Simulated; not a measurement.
All-electron atom: Ac33+ in [Kr] 4d10 4f10. All-electron calculation, Dirac Kohn-Sham, LB94 model potential, spin-unpolarised, spherical densities, finite nucleus; open shells fill j = l - 1/2 first; Fermi nuclear charge, rms radius 5.6697 fm. Program: a radial shooting solver on a logarithmic mesh with Libxc functionals.

Normalised radial functions P(r) = r R(r) (large component), r in bohr:

```
   r/bohr * 4p1/2 (the largest magnitude, 1.95, reaches the edge; | marks zero)
 0.001319                             |*
  0.00169                             |*
 0.002148                             |*
 0.002731                             | *
   0.0035                             | *
 0.004449                             |  *
 0.005656                             |   *
 0.007247                             |    *
 0.009213                             |     *
  0.01171                             |       *
  0.01501                             |        *
  0.01908                             |          *
  0.02426                             |           *
  0.03108                             |          *
  0.03951                             |        *
  0.05023                             |  *
  0.06437                        *    |
  0.08183                *            |
   0.1049            *                |
   0.1333                *            |
   0.1695                            *|
   0.2172                             |               *
   0.2761                             |                          *
   0.3509                             |                          *
   0.4497                             |                 *
   0.5717                             |       *
   0.7268                             |  *
   0.9314                             *
    1.184                             *
```

4p1/2: eigenvalue -2115.5 eV, 2 radial nodes at r = 0.0561, 0.172 bohr, <r> = 0.328 bohr, 90 % of the charge inside 0.474 bohr.

Time and hardware: the calculation behind this needed 0.13 s of wall time on one thread (processor not recorded).
